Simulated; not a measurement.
Results of a calculation; reference values are marked as such.
Polarisability of the einsteinium ion Es2+, [Rn] 5f11, at imaginary frequency. Code: a radial shooting solver on a logarithmic mesh with Libxc functionals. Model: scalar-relativistic Kohn-Sham, PBE, spin-unpolarised, spherical densities, finite nucleus; Fermi nuclear charge, rms radius 5.85 fm (estimated from 0.836 A^(1/3) + 0.57 fm). Response by self-consistent Sternheimer equations with the Hartree and adiabatic LDA kernel, the relativistic mass of each level held fixed and spin-orbit coupling left out.

| w (hartree) | alpha1(iw) (bohr^3) |
|---|---|
| 0.00266 | 10.63 |
| 0.0143 | 10.61 |
| 0.0360 | 10.56 |
| 0.0697 | 10.38 |
| 0.118 | 9.990 |
| 0.186 | 9.339 |
| 0.280 | 8.484 |
| 0.413 | 7.525 |
| 0.605 | 6.473 |
| 0.892 | 5.256 |
| 1.35 | 3.874 |
| 2.12 | 2.486 |
| 3.59 | 1.319 |
| 6.94 | 0.5167 |
| 17.5 | 0.1166 |

Static values: alpha1 = 10.63 bohr^3 (1.575 angstrom^3; uncoupled 26.39). C6 = 75.81, triple-dipole C9 = 507.2 atomic units. One-pole (London) frequency 4 C6 / (3 alpha1^2) = 0.895 hartree, against 0.700 for minus the highest occupied eigenvalue.

Timing: the run behind this needed 1.3 s of wall time on one thread (processor not recorded).
